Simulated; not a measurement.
The numbers below are computed, except where a source is named.
Ionisation ladder of osmium, from Os XXIII to Os XLIV. Each ion is in the ground configuration listed by NIST, and IE = E(next ion) - E(this ion). Code: a radial shooting solver on a logarithmic mesh with Libxc functionals. Model: non-relativistic Kohn-Sham, PBE, spin-polarised, spherical densities, point nucleus; open shells are filled with parallel spins first (spin-orbit coupling, left out, can overturn this in heavy ions); relativity is left out, which matters for an element this heavy.

[
 {"species": "Os XXIII", "configuration": "[Kr] 4d10 4f8", "IE, Delta-SCF (eV)": "650.73", "-e(HOMO) (eV)": "628.03", "HOMO": "4f down", "<r> HOMO (bohr)": "0.458", "IE, NIST (eV)": "670", "kind": "theory", "error (eV)": "-19.3"},
 {"species": "Os XXIV", "configuration": "[Kr] 4d10 4f7", "IE, Delta-SCF (eV)": "708.50", "-e(HOMO) (eV)": "684.83", "HOMO": "4f up", "<r> HOMO (bohr)": "0.448", "IE, NIST (eV)": "720", "kind": "theory", "error (eV)": "-11.5"},
 {"species": "Os XXV", "configuration": "[Kr] 4d10 4f6", "IE, Delta-SCF (eV)": "756.57", "-e(HOMO) (eV)": "732.36", "HOMO": "4f up", "<r> HOMO (bohr)": "0.441", "IE, NIST (eV)": "770", "kind": "theory", "error (eV)": "-13.4"},
 {"species": "Os XXVI", "configuration": "[Kr] 4d10 4f5", "IE, Delta-SCF (eV)": "805.70", "-e(HOMO) (eV)": "780.96", "HOMO": "4f up", "<r> HOMO (bohr)": "0.435", "IE, NIST (eV)": "820", "kind": "theory", "error (eV)": "-14.3"},
 {"species": "Os XXVII", "configuration": "[Kr] 4d10 4f4", "IE, Delta-SCF (eV)": "855.86", "-e(HOMO) (eV)": "830.61", "HOMO": "4f up", "<r> HOMO (bohr)": "0.429", "IE, NIST (eV)": "870", "kind": "theory", "error (eV)": "-14.1"},
 {"species": "Os XXVIII", "configuration": "[Kr] 4d10 4f3", "IE, Delta-SCF (eV)": "907.03", "-e(HOMO) (eV)": "881.28", "HOMO": "4f up", "<r> HOMO (bohr)": "0.423", "IE, NIST (eV)": "920", "kind": "theory", "error (eV)": "-13.0"},
 {"species": "Os XXIX", "configuration": "[Kr] 4d10 4f2", "IE, Delta-SCF (eV)": "959.17", "-e(HOMO) (eV)": "932.94", "HOMO": "4f up", "<r> HOMO (bohr)": "0.417", "IE, NIST (eV)": "970", "kind": "theory", "error (eV)": "-10.8"},
 {"species": "Os XXX", "configuration": "[Kr] 4d10 4f1", "IE, Delta-SCF (eV)": "1012.3", "-e(HOMO) (eV)": "985.56", "HOMO": "4f up", "<r> HOMO (bohr)": "0.412", "IE, NIST (eV)": "1015", "kind": "theory", "error (eV)": "-2.7"},
 {"species": "Os XXXI", "configuration": "[Kr] 4d10", "IE, Delta-SCF (eV)": "1271.0", "-e(HOMO) (eV)": "1245.6", "HOMO": "4d", "<r> HOMO (bohr)": "0.431", "IE, NIST (eV)": "1262", "kind": "theory", "error (eV)": "+9.0"},
 {"species": "Os XXXII", "configuration": "[Kr] 4d9", "IE, Delta-SCF (eV)": "1322.2", "-e(HOMO) (eV)": "1296.5", "HOMO": "4d down", "<r> HOMO (bohr)": "0.428", "IE, NIST (eV)": "1311", "kind": "theory", "error (eV)": "+11.2"},
 {"species": "Os XXXIII", "configuration": "[Kr] 4d8", "IE, Delta-SCF (eV)": "1373.8", "-e(HOMO) (eV)": "1347.9", "HOMO": "4d down", "<r> HOMO (bohr)": "0.425", "IE, NIST (eV)": "1364", "kind": "theory", "error (eV)": "+9.8"},
 {"species": "Os XXXIV", "configuration": "[Kr] 4d7", "IE, Delta-SCF (eV)": "1425.8", "-e(HOMO) (eV)": "1399.7", "HOMO": "4d down", "<r> HOMO (bohr)": "0.422", "IE, NIST (eV)": "1420", "kind": "theory", "error (eV)": "+5.8"},
 {"species": "Os XXXV", "configuration": "[Kr] 4d6", "IE, Delta-SCF (eV)": "1478.0", "-e(HOMO) (eV)": "1451.9", "HOMO": "4d down", "<r> HOMO (bohr)": "0.418", "IE, NIST (eV)": "1474", "kind": "theory", "error (eV)": "+4.0"},
 {"species": "Os XXXVI", "configuration": "[Kr] 4d5", "IE, Delta-SCF (eV)": "1544.7", "-e(HOMO) (eV)": "1517.7", "HOMO": "4d up", "<r> HOMO (bohr)": "0.415", "IE, NIST (eV)": "1528", "kind": "theory", "error (eV)": "+16.7"},
 {"species": "Os XXXVII", "configuration": "[Kr] 4d4", "IE, Delta-SCF (eV)": "1599.0", "-e(HOMO) (eV)": "1571.8", "HOMO": "4d up", "<r> HOMO (bohr)": "0.412", "IE, NIST (eV)": "1606", "kind": "theory", "error (eV)": "-7.0"},
 {"species": "Os XXXVIII", "configuration": "[Kr] 4d3", "IE, Delta-SCF (eV)": "1653.8", "-e(HOMO) (eV)": "1626.3", "HOMO": "4d up", "<r> HOMO (bohr)": "0.409", "IE, NIST (eV)": "1660", "kind": "theory", "error (eV)": "-6.2"},
 {"species": "Os XXXIX", "configuration": "[Kr] 4d2", "IE, Delta-SCF (eV)": "1708.8", "-e(HOMO) (eV)": "1681.2", "HOMO": "4d up", "<r> HOMO (bohr)": "0.406", "IE, NIST (eV)": "1720", "kind": "theory", "error (eV)": "-11.2"},
 {"species": "Os XL", "configuration": "[Kr] 4d1", "IE, Delta-SCF (eV)": "1764.2", "-e(HOMO) (eV)": "1736.5", "HOMO": "4d up", "<r> HOMO (bohr)": "0.403", "IE, NIST (eV)": "1776", "kind": "theory", "error (eV)": "-11.8"},
 {"species": "Os XLI", "configuration": "[Kr]", "IE, Delta-SCF (eV)": "1975.8", "-e(HOMO) (eV)": "1949.1", "HOMO": "4p", "<r> HOMO (bohr)": "0.412", "IE, NIST (eV)": "1996", "kind": "theory", "error (eV)": "-20.2"},
 {"species": "Os XLII", "configuration": "[Ar] 3d10 4s2 4p5", "IE, Delta-SCF (eV)": "2029.2", "-e(HOMO) (eV)": "2002.6", "HOMO": "4p down", "<r> HOMO (bohr)": "0.410", "IE, NIST (eV)": "2052", "kind": "theory", "error (eV)": "-22.8"},
 {"species": "Os XLIII", "configuration": "[Ar] 3d10 4s2 4p4", "IE, Delta-SCF (eV)": "2082.0", "-e(HOMO) (eV)": "2055.7", "HOMO": "4p down", "<r> HOMO (bohr)": "0.408", "IE, NIST (eV)": "2112", "kind": "theory", "error (eV)": "-30.0"},
 {"species": "Os XLIV", "configuration": "[Ar] 3d10 4s2 4p3", "IE, Delta-SCF (eV)": "2150.7", "-e(HOMO) (eV)": "2123.2", "HOMO": "4p up", "<r> HOMO (bohr)": "0.406", "IE, NIST (eV)": "2168", "kind": "theory", "error (eV)": "-17.3"}
]

Reference values: NIST Atomic Spectra Database (exp. = measured, semi-emp. = semi-empirical, theory = theoretical value adopted there). The ionisation energy per charge of the ion left behind rises most, in proportion, at Os XXXI ([Kr] 4d10), from 33.742 to 41.001 eV. Relativity is left out here, which matters for elements this heavy. Open shells are spherical and high-spin; term and fine-structure splittings are not resolved.

Timing: 23 timed runs behind this took 0.12 to 0.17 s of wall time each (median 0.14 s), on one thread (processor not recorded).
